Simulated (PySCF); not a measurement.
Isomers of CH8Si3. Gas-phase values, no solvent. One relaxed conformer stands for each flexible species; it need not be the lowest. Strings in code marks are SMILES.

The S1 excitation (TDA) from two functionals at the same geometries (PBE0-D3(BJ)/def2-TZVP), both in PySCF: PBE-D3(BJ)/def2-TZVP and ωB97X-D3(BJ)/def2-TZVP. Excitations are Tamm–Dancoff values on a coarser integration grid. The basis has no diffuse functions, so Rydberg states are missing or too high.

```
species                                          PBE-D3(BJ)/def2-TZVP (eV)
-----------------------------------------------  -------------------------
`C=[SiH][SiH2][SiH3]` (C–Si–Si–Si torsion 111°)                       4.66
`C[SiH2][SiH]=[SiH2]` (C–Si–Si–Si torsion 105°)                       4.14
`[Si](C)(=[SiH2])[SiH3]`                                              3.81
`[SiH3]C(=[SiH2])[SiH3]`                                              4.72
```

What does ωB97X-D3(BJ)/def2-TZVP give for each?


- `C=[SiH][SiH2][SiH3]` (C–Si–Si–Si torsion 111°): 5.18
- `C[SiH2][SiH]=[SiH2]` (C–Si–Si–Si torsion 105°): 4.15
- `[Si](C)(=[SiH2])[SiH3]`: 4.06
- `[SiH3]C(=[SiH2])[SiH3]`: 5.12
Over these rows, drawn at random from the members with no instability flagged (it was tested for open shells, ions and some series alone), PBE minus ωB97X-D3(BJ): mean -0.30 eV, from -0.52 eV to -0.01 eV.
